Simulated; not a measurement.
Polarisabilities and homonuclear dispersion coefficients (atomic units). Level of theory: scalar-relativistic Kohn-Sham, LDA (Slater exchange, Perdew-Wang correlation), spin-polarised, spherical densities, finite nucleus; open shells are filled with parallel spins first (spin-orbit coupling, left out, can overturn this in heavy ions); Fermi nuclear charge, rms radius of each element as measured or else 0.836 A^(1/3) + 0.57 fm (a radial shooting solver on a logarithmic mesh with Libxc functionals). Response by self-consistent Sternheimer equations with the Hartree and adiabatic LDA kernel, the relativistic mass of each level held fixed and spin-orbit coupling left out. For heavy and open-shell atoms this level of theory can miss by tens of per cent. "Uncoupled" leaves out the induced potential. Quadrupole and octupole values are given only where no p, d or f shell is open.

species      configuration  alpha1 (bohr^3)  alpha1, uncoupled  alpha2 (bohr^5)  alpha3 (bohr^7)     C6      C8  recommended alpha1
K                 [Ar] 4s1            255.3              296.2             5679           179500   3229  419000       289.7 +/- 0.3
Si3+              [Ne] 3s1            6.556              7.769            12.57            46.68  11.89   154.0                   -
Pt       [Xe] 4f14 5d9 6s1            37.72              71.53                -                -  363.8       -            48 +/- 4
As3+         [Ar] 3d10 4s2            6.522              11.14            14.04            56.65  20.29   274.2                   -
Ir       [Xe] 4f14 5d7 6s2            45.32              93.24                -                -  491.2       -            54 +/- 7
Hs       [Rn] 5f14 6d6 7s2            45.79              97.05                -                -  574.5       -            36 +/- 4
Rh+               [Kr] 4d8            14.25              22.17                -                -  89.63       -                   -
S             [Ne] 3s2 3p4            21.26              31.88                -                -  146.7       -        19.4 +/- 0.1

Recommended values: Schwerdtfeger and Nagle, table of static dipole polarisabilities (2023 update), measured or computed.

Cost: 8 timed runs behind this needed 0.3 to 4.2 s of wall time each (median 1.7 s), on one thread (processor not recorded).
